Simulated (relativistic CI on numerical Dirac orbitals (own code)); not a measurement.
## Slater and spin-orbit integrals, Md67+

Method of calculation: Dirac-Coulomb-Breit CI, KLI orbitals optimised for each configuration, model QED, unscaled Slater integrals (own radial code, finite nucleus).

Slater integrals F^k, G^k are unscaled and averaged over j, outside the closed core [Ar] 3d10; ζ comes from projecting the Hamiltonian with its Breit term on Σ l·s of the shell.

- 4s²4p⁴: F^2(4p,4p) = 378900, ζ(4p) = 2.78e+06 cm⁻¹; <r>(4p) = 0.2628, <r^2>(4p) = 0.0787 (bohr units).
- 4s²4p³4d: F^2(4p,4p) = 378860, ζ(4p) = 2.7824e+06, F^2(4p,4d) = 375370, G^1(4p,4d) = 457880, G^3(4p,4d) = 294380, ζ(4d) = 323500 cm⁻¹; <r>(4p) = 0.2628, <r^2>(4p) = 0.07872, <r>(4d) = 0.262, <r^2>(4d) = 0.07872 (bohr units).
- 4s4p⁵: G^1(4s,4p) = 493960, ζ(4p) = 2.7785e+06 cm⁻¹; <r>(4s) = 0.2502, <r^2>(4s) = 0.07077, <r>(4p) = 0.2628, <r^2>(4p) = 0.07871 (bohr units).

Averages of the first 10 configurations, taken without configuration mixing, which lowers the lowest level and can move excited configurations by several eV; other configurations of the list can lie among them:

```json
{"Configuration": "4s²4p⁴", "Parity": "even", "States": "15", "Average energy above the lowest level (eV)": "348.5"}
{"Configuration": "4s²4p³4d", "Parity": "odd", "States": "200", "Average energy above the lowest level (eV)": "842.7"}
{"Configuration": "4s4p⁵", "Parity": "odd", "States": "12", "Average energy above the lowest level (eV)": "888.2"}
{"Configuration": "4p⁶", "Parity": "even", "States": "1", "Average energy above the lowest level (eV)": "1445.0"}
{"Configuration": "4s²4p³4f", "Parity": "even", "States": "280", "Average energy above the lowest level (eV)": "1189.9"}
{"Configuration": "4s4p⁴4d", "Parity": "even", "States": "300", "Average energy above the lowest level (eV)": "1375.1"}
{"Configuration": "4s4p⁴4f", "Parity": "odd", "States": "420", "Average energy above the lowest level (eV)": "1722.4"}
{"Configuration": "4s²4p²4d4f", "Parity": "odd", "States": "2100", "Average energy above the lowest level (eV)": "1685.4"}
{"Configuration": "4s4p³4d²", "Parity": "odd", "States": "1800", "Average energy above the lowest level (eV)": "1866.9"}
{"Configuration": "4p⁵4d", "Parity": "odd", "States": "60", "Average energy above the lowest level (eV)": "1924.5"}
```

The run behind this took 4.4 s (wall time) on one thread of Arm Neoverse N1. The host was shared with other jobs, which can slow a run.
